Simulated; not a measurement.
The mean radii <r> (bohr) of the occupied orbitals of an atom or ion are listed with their occupations. Calculated with a radial shooting solver on a logarithmic mesh with Libxc functionals: Dirac Kohn-Sham, HCTH/407, spin-unpolarised, spherical densities, finite nucleus; Fermi nuclear charge, rms radius of each element as measured or else 0.836 A^(1/3) + 0.57 fm.

orbital  occ.      <r>
1s1/2       2  0.01505
2s1/2       2  0.06254
2p1/2       2  0.05103
2p3/2       4  0.06044
3s1/2       2   0.1615
3p1/2       2   0.1522
3p3/2       4   0.1686
3d3/2       4   0.1459
3d5/2       6   0.1509
4s1/2       2   0.3336
4p1/2       2   0.3300
4p3/2       4   0.3562
4d3/2       4   0.3455
4d5/2       4   0.3528
4f5/2       1   0.3242

Name the element and its charge. Open shells, if any, fill j = l - 1/2 first.

Answer. Z = 86, radon, charge +41: Rn41+ in [Kr] 4d8 4f1. The 1s radius gives Z: for a bare nucleus <r> = (2 gamma + 1)/(2Z) with gamma = sqrt(1 - (Z/c)^2), 0.01487 bohr for Z = 86, and screening makes it slightly larger (0.01505 here). The occupations add up to 45, and the charge is Z minus that.

Timing: the run behind this took 0.06 s of wall time on one thread (processor not recorded).
